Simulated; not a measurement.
Results of a calculation; reference values are marked as such.
Task: Level of theory: scalar-relativistic Kohn-Sham, LB94 model potential, spin-polarised, spherical densities, finite nucleus; open shells are filled with parallel spins first (spin-orbit coupling, left out, can overturn this in heavy ions); Fermi nuclear charge, rms radius of each element as measured or else 0.836 A^(1/3) + 0.57 fm (a radial shooting solver on a logarithmic mesh with Libxc functionals). Response by self-consistent Sternheimer equations with the Hartree and adiabatic LDA kernel, the relativistic mass of each level held fixed and spin-orbit coupling left out. For heavy and open-shell atoms this level of theory can miss by tens of per cent. Rank Np2+, Pu3+, Br3+, Db3+, Pd+, Tc, Mg+, Ge (NIST ground configurations) by static dipole polarisability, largest first.

Result: Tc 61.00, Ge 38.02, Mg+ 27.13, Np2+ 17.35, Pd+ 10.63, Pu3+ 9.512, Db3+ 9.251, Br3+ 5.735 bohr^3.

Run times: 8 timed runs behind this took 0.32 to 2 s of wall time each (median 1.1 s), on one thread (processor not recorded).
